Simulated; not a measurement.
Consider the formal exchange of groups at the Si–Si bond: `C[Si](O)(O)[SiH3]` + `F[SiH]1[O][GeH2]1` → `F[Si]1([SiH3])[O][GeH2]1` + `C[SiH](O)O`.

Computed with an electronic-structure code on PBE0-D4/def2-TZVP structures; ΔE is electronic, products minus reactants. CBS: MP2 limit from def2 TZ/QZ plus the TZ coupled-cluster correction, frozen cores. DFT in def2-TZVPP. B3LYP here is the variant with VWN-RPA as its local correlation; programs differ in this. For Ge outer-core shells are correlated without core-valence functions, which leaves a few kJ/mol of doubt a bond. Scalar relativity is left out up to krypton. One conformer a species, not always the lowest.

```
             level  ΔE (kJ/mol)  difference from CCSD(T)/CBS
            PBE-D4        -20.8                         -0.2
         r2SCAN-D4        -20.7                         -0.1
           PBE0-D4        -19.8                          0.8
          B3LYP-D4        -20.6                          0.0
           ωB97X-V        -18.6                          2.0
           ωB97M-V        -19.8                          0.8
            B2PLYP        -21.7                         -1.1
               PBE        -21.9                         -1.3
            r2SCAN        -21.1                         -0.5
              PBE0        -20.7                         -0.1
             B3LYP        -22.1                         -1.5
     HF/def2-TZVPP        -19.5                          1.1
    MP2/def2-TZVPP        -20.6                          0.0
SCS-MP2/def2-TZVPP        -20.4                          0.2
   CCSD/def2-TZVPP        -19.4                          1.2
CCSD(T)/def2-TZVPP        -20.0                          0.6
     HF/def2-QZVPP        -19.4                          1.2
    MP2/def2-QZVPP        -20.9                         -0.3
SCS-MP2/def2-QZVPP        -20.5                          0.1
      HF/CBS(def2)        -19.4                          1.2
     MP2/CBS(def2)        -21.3                         -0.7
    CCSD/CBS(def2)        -20.0                          0.6
       CCSD(T)/CBS        -20.6                            0
```

Largest T1 diagnostic among the species: 0.015.

CCSD(T)/CBS has its own doubt, a few kJ/mol and more with outer-core shells, so smaller differences from it don't rank the levels.

Wall times of runs on species here (7 to 13 atoms): PBE-D4/def2-TZVPP single point (4 runs), 2 to 3.9 s each on 2 to 4 threads, plus one NVIDIA H100 GPU for one of the runs; B3LYP-D4/def2-TZVPP single point (4 runs), 3.3 to 6 s each on 2 to 4 threads, plus one NVIDIA H100 GPU for one of the runs; MP2/def2-QZVPP single point (4 runs), 13 to 24 s each on 2 to 4 threads, plus one NVIDIA H100 GPU for one of the runs; PBE0-D4/def2-TZVP vibrational analysis (2 runs), 1.9 to 2 min each on 2 threads. They ran on various AMD EPYC and Arm Neoverse processors (where recorded). Some hosts and some GPUs were shared with other jobs. The program was a development build.
